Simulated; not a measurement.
The numbers below are computed, except where a source is named.
Task: Species: Sg4+. Configuration: [Hg] 5f14 6p5.75 6d2 7s0.25 (fractional occupations, a model configuration). Code: a radial shooting solver on a logarithmic mesh with Libxc functionals. Model: scalar-relativistic Kohn-Sham, PW91, spin-unpolarised, spherical densities, point nucleus. Some entries of the table are withheld. Estimate them.

orbital  occ.  eigenvalue (eV)  <1/r> (bohr^-1)  r(max) (bohr)
1s          2        -166588.3            165.8       0.006025
2s          2        -33056.71            39.04        0.03796
2p          6        -25643.14            29.09        0.03432
3s          2        -8741.992            14.05         0.1090
3p          6        -6749.750            11.35         0.1161
3d         10        -5421.693            10.31            (1)
4s          2        -2442.434            6.147         0.2417
4p          6        -1797.564            5.114         0.2667
4d         10              (2)            4.596         0.2692
4f         14        -800.0912            4.250         0.2283
5s          2        -624.6285            2.879         0.4862
5p          6        -414.3315              (3)         0.5516
5d         10        -235.5715              (4)         0.6104
6s          2        -133.3540            1.255         0.9938
6p       5.75         -81.5116           0.9685          1.211
5f         14         -71.8809            1.528         0.7029
6d          2         -40.9813              (5)          1.609
7s       0.25         -40.0973           0.5267          2.235

Result: 
(1) 3d r(max) (bohr): 0.09577
(2) 4d eigenvalue (eV): -1291.486
(3) 5p <1/r> (bohr^-1): 2.389
(4) 5d <1/r> (bohr^-1): 2.023
(5) 6d <1/r> (bohr^-1): 0.6755

Run time: the calculation behind this took 0.29 s (wall time) on one thread of Arm Neoverse N1. The host was shared with other jobs.
